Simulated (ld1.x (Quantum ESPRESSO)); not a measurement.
# LDA (PZ) RRKJ dataset for copper (Cu), fully relativistic all-electron reference.

The input file (ld1.x (Quantum ESPRESSO) 7.5):

```
&input
   title='Cu', zed=29., rel=2, dft='PZ', iswitch=3,
   config='[Ar] 3d10 4s0.5 4p0', rel_dist='average',
   nld=5, rlderiv=2.45, eminld=-8.0, emaxld=5.0, deld=0.04
 /
 &inputp
   pseudotype=2, tm=.false., lloc=1,
   nlcc=.true., rcore=0.40,
   file_pseudopw='Cu.UPF', file_wfcaegen='ae.wfc', file_wfcncgen='nc.wfc', file_beta='beta', file_chi='chi'
 /
3
4S  1  0   0.50   0.00  2.25  2.25  0.0
3D  3  2  10.00   0.00  0.80  0.80  0.0
3P  2  1   6.00   0.00  0.95  0.95  0.0
 &test
   configts(1)='3p6 3d10 4s0.5 4p0'
 /
```

Command:

```bash
ld1.x < Cu.in > Cu.out
```

Output (shortened: banner, matrices, multipoles, cross overlaps and the repeated all-electron block are left out):

```
[... start of the log left out ...]
     s(4P/4P) =  1.000000  <r> =   3.8001  <r2> =   17.1179  r(max) =   2.9898
     s(4P/4P) =  1.000000  <r> =   3.8507  <r2> =   17.5657  r(max) =   3.0274

     ------------------------ End of All-electron run ------------------------

     --------------------- Generating NC pseudopotential ---------------------

      Generating local pot.: lloc=1, j= 0.50, matching radius rcloc =   0.9500

      Generating local pot.: lloc=1, j= 1.50, matching radius rcloc =   0.9500

      Computing core charge for nlcc:

       r > 0.40 : true rho core
       r < 0.40 : rho core = a sin(br)/r    a=  27.96  b=   6.29

      Integrated core pseudo-charge :   4.07

     Fully relativistic calculation: |psi|^2

     Wfc 4S LC norm =  0.99996423 SC norm =  0.00003299 missing  0.00000278

     Wfc 3D LC norm =  0.99974980 SC norm =  0.00025018 missing  0.00000001

     Wfc 3D LC norm =  0.99975309 SC norm =  0.00024603 missing  0.00000088

      Wfc   4S  rcut= 2.243  Estimated cut-off energy=       24.59 Ry
     l=   0 Node at 0.50042586
      This function has    1 nodes for 0 < r <    2.243

 %%%%%%%%%%%%%%%%%%%%%%%%%%%%%%%%%%%%%%%%%%%%%%%%%%%%%%%%%%%%%%%%%%%%%%%%%%%%%%
     Error in routine compute_phi (1):
     phi has nodes before r_c
 %%%%%%%%%%%%%%%%%%%%%%%%%%%%%%%%%%%%%%%%%%%%%%%%%%%%%%%%%%%%%%%%%%%%%%%%%%%%%%

     stopping ...
```

The run stopped because the RRKJ expansion in Bessel functions gave a pseudo-wave with a node inside its radius.

The run took about 0.69 s on one core of a shared server CPU.
